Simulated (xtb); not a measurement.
xtb input (GFN2-xTB):

```bash
xtb mol.xyz --gfn 2 --ohess tight --chrg 1 --uhf 1
```
mol.xyz:
```
2

I      0.80897445    -0.00102607    -0.02195710
H     -0.81394926    -0.00243234     0.00911430
```

Output:

```
-----------------------------------------------------------
     |                   =====================                   |
     |                           x T B                           |
     |                   =====================                   |
     |                         S. Grimme                         |
     |          Mulliken Center for Theoretical Chemistry        |
     |                    University of Bonn                     |
      -----------------------------------------------------------

   xtb is free software: you can redistribute it and/or modify it under
   the terms of the GNU Lesser General Public License as published by
   the Free Software Foundation, either version 3 of the License, or
   (at your option) any later version.

   xtb is distributed in the hope that it will be useful,
   but WITHOUT ANY WARRANTY; without even the implied warranty of
   MERCHANTABILITY or FITNESS FOR A PARTICULAR PURPOSE.  See the
   GNU Lesser General Public License for more details.

   Cite this work as:
   * C. Bannwarth, E. Caldeweyher, S. Ehlert, A. Hansen, P. Pracht,
     J. Seibert, S. Spicher, S. Grimme, WIREs Comput. Mol. Sci., 2020, 11,
     e01493. DOI: 10.1002/wcms.1493

   for GFN2-xTB:
   * C. Bannwarth, S. Ehlert and S. Grimme., J. Chem. Theory Comput., 2019,
     15, 1652-1671. DOI: 10.1021/acs.jctc.8b01176
   for GFN1-xTB:
   * S. Grimme, C. Bannwarth, P. Shushkov, J. Chem. Theory Comput., 2017,
     13, 1989-2009. DOI: 10.1021/acs.jctc.7b00118
   for GFN0-xTB:
   * P. Pracht, E. Caldeweyher, S. Ehlert, S. Grimme, ChemRxiv, 2019, preprint.
     DOI: 10.26434/chemrxiv.8326202.v1
   for GFN-FF:
   * S. Spicher and S. Grimme, Angew. Chem. Int. Ed., 2020, 59, 15665-15673.
     DOI: 10.1002/anie.202004239

   for ALPB and GBSA implicit solvation:
   * S. Ehlert, M. Stahn, S. Spicher, S. Grimme, J. Chem. Theory Comput.,
     2021, 17, 4250-4261. DOI: 10.1021/acs.jctc.1c00471

   for ddCOSMO and CPCM-X implicit solvation:
   * M. Stahn, S. Ehlert, S. Grimme, J. Phys. Chem. A,
     2023, XX, XXXX-XXXX. DOI: 10.1021/acs.jpca.3c04382

   for DFT-D4:
   * E. Caldeweyher, C. Bannwarth and S. Grimme, J. Chem. Phys., 2017,
     147, 034112. DOI: 10.1063/1.4993215
   * E. Caldeweyher, S. Ehlert, A. Hansen, H. Neugebauer, S. Spicher,
     C. Bannwarth and S. Grimme, J. Chem. Phys., 2019, 150, 154122.
     DOI: 10.1063/1.5090222
   * E. Caldeweyher, J.-M. Mewes, S. Ehlert and S. Grimme, Phys. Chem. Chem. Phys.
     2020, 22, 8499-8512. DOI: 10.1039/D0CP00502A

   for sTDA-xTB:
   * S. Grimme and C. Bannwarth, J. Chem. Phys., 2016, 145, 054103.
     DOI: 10.1063/1.4959605

   in the mass-spec context:
   * V. Asgeirsson, C. Bauer and S. Grimme, Chem. Sci., 2017, 8, 4879.
[...]
Topologies differ in total number of bonds
Writing topology from bond orders to xtbtopo.mol

molecular dipole:
                 x           y           z       tot (Debye)
 q only:        0.271      -0.003      -0.017
   full:        0.374      -0.003      -0.019       0.952
molecular quadrupole (traceless):
                xx          xy          yy          xz          yz          zz
 q only:        2.348       0.002      -1.175      -0.072       0.000      -1.173
  q+dip:        3.366       0.003      -1.684      -0.104       0.000      -1.682
   full:        2.992       0.002      -1.497      -0.093       0.000      -1.495

           -------------------------------------------------
          |                Geometry Summary                 |
           -------------------------------------------------

      molecular mass/u    :      127.9124126
   center of mass at/Å    :        0.7961859      -0.0010414      -0.0217150
  moments of inertia/u·Å² :        0.6985740E-16   0.2634845E+01   0.2634845E+01
Molecule has the following symmetry elements: (Cinf) (sigma)
It seems to be the Cinfv point group
rotational constants/cm⁻¹ :        0.2413149E+18   0.6397961E+01   0.6397961E+01

 * 1 selected distances

     #   Z          #   Z                                           value/Å
     0   0          0   0                                         0.0000000 (max)

 * 0 distinct bonds (by element types)

   Z      Z             #   av. dist./Å        max./Å        min./Å

           -------------------------------------------------
          |               Frequency Printout                |
           -------------------------------------------------
 vibrational frequencies (cm⁻¹)
eigval :        0.00     0.00     0.00     0.00     0.00  1995.75
 reduced masses (amu)
   1:125.91   2:125.91   3:125.91   4:  2.00   5:  2.00   6:  2.00
 IR intensities (km·mol⁻¹)
   1:  7.62   2:  7.62   3:  7.62   4:132.78   5:132.51   6:  5.55
 Raman intensities (Ä⁴*amu⁻¹)
   1:  0.00   2:  0.00   3:  0.00   4:  0.00   5:  0.00   6:  0.00
 output can be read by thermo (or use thermo option).
 writing <g98.out> molden fake output.
 recommended (thermochemical) frequency scaling factor: 1.0
           -------------------------------------------------
          |             Thermodynamic Functions             |
           -------------------------------------------------

cin symmetry found (for desy threshold:  0.10E+00) used in thermo

          ...................................................
          :                      SETUP                      :
          :.................................................:
          :  # frequencies                           1      :
          :  # imaginary freq.                       0      :
          :  linear?                              true      :
          :  only rotor calc.                    false      :
          :  symmetry                              cin      :
          :  rotational number                       1      :
          :  scaling factor                  1.0000000      :
          :  rotor cutoff                   50.0000000 cm⁻¹ :
          :  imag. cutoff                  -20.0000000 cm⁻¹ :
          :.................................................:

    mode    ω/cm⁻¹     T·S(HO)/kcal·mol⁻¹    T·S(FR)/kcal·mol⁻¹   T·S(vib)
   ------------------------------------------------------------------------
   ------------------------------------------------------------------------

   temp. (K)  partition function   enthalpy   heat capacity  entropy
                                   cal/mol     cal/K/mol   cal/K/mol   J/K/mol
 298.15  VIB   1.00                    0.375      0.012      0.001
         ROT   32.4                  592.502      1.987      8.899
         INT   32.4                  592.876      1.999      8.900
         TR   0.140E+28             1481.254      4.968     40.433
         TOT                        2074.1302     6.9675    49.3334   206.4111

       T/K    H(0)-H(T)+PV         H(T)/Eh          T*S/Eh         G(T)/Eh
   ------------------------------------------------------------------------
    298.15    0.330534E-02    0.785199E-02    0.234399E-01   -0.155879E-01
   ------------------------------------------------------------------------

         :::::::::::::::::::::::::::::::::::::::::::::::::::::
         ::                  THERMODYNAMIC                  ::
         :::::::::::::::::::::::::::::::::::::::::::::::::::::
         :: total free energy          -3.741297449705 Eh   ::
         ::.................................................::
         :: total energy               -3.725709534295 Eh   ::
         :: zero point energy           0.004546654678 Eh   ::
         :: G(RRHO) w/o ZPVE           -0.020134570088 Eh   ::
         :: G(RRHO) contrib.           -0.015587915410 Eh   ::
         :::::::::::::::::::::::::::::::::::::::::::::::::::::

optimized geometry written to: xtbopt.xyz

           -------------------------------------------------
          | TOTAL ENERGY               -3.725709534295 Eh   |
          | TOTAL ENTHALPY             -3.717857542670 Eh   |
          | TOTAL FREE ENERGY          -3.741297449705 Eh   |
Note: The following floating-point exceptions are signalling: IEEE_DENORMAL
normal termination of xtb
          | GRADIENT NORM               0.000508660991 Eh/α |
          | HOMO-LUMO GAP               6.605725608297 eV   |
           -------------------------------------------------

------------------------------------------------------------------------
------------------------------------------------------------------------
 total:
 SCF:
 ANC optimizer:
 analytical hessian:
```
